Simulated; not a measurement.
Results of a calculation; reference values are marked as such.
Task: These are the eigenvalues of the occupied orbitals of an atom or ion with whole-number occupations (hartree). Level of theory: Dirac Kohn-Sham, LDA (Slater exchange, Perdew-Wang correlation), spin-unpolarised, spherical densities, finite nucleus; Fermi nuclear charge, rms radius of each element as measured or else 0.836 A^(1/3) + 0.57 fm (a radial shooting solver on a logarithmic mesh with Libxc functionals).

orbital  eigenvalue
1s1/2     -4027.086
2s1/2     -746.0734
2p1/2     -719.7818
2p3/2     -593.7688
3s1/2     -186.9341
3p1/2     -174.8040
3p3/2     -145.9493
3d3/2     -126.2462
3d5/2     -120.3187
4s1/2     -46.94284
4p1/2     -41.48755
4p3/2     -34.04124
4d3/2     -25.21381
4d5/2     -23.83577
4f5/2     -12.24486
4f7/2     -11.89348
5s1/2     -10.33892
5p1/2      -8.25153
5p3/2      -6.53410
5d3/2      -3.46557
5d5/2      -3.21317
6s1/2      -1.67463
6p1/2      -1.07073
6p3/2      -0.77989
7s1/2      -0.16457
6d3/2      -0.12464

Which element is it, and in what charge state? The configuration may be excited. Open shells, if any, fill j = l - 1/2 first.

Result: Z = 90, thorium, charge 0: Th in [Rn] 6d2 7s2. The list shows which subshells hold electrons but not how many an open one holds; the 1s level, -4027.1 hartree, gives Z - s = 89.7 by -(Z - s)^2/2, which with screening and relativity narrows Z to a few neighbours, and the depths of the outer levels then fix element, charge and occupations together.

Run time: the run behind this needed 0.22 s of wall time on one thread (processor not recorded).
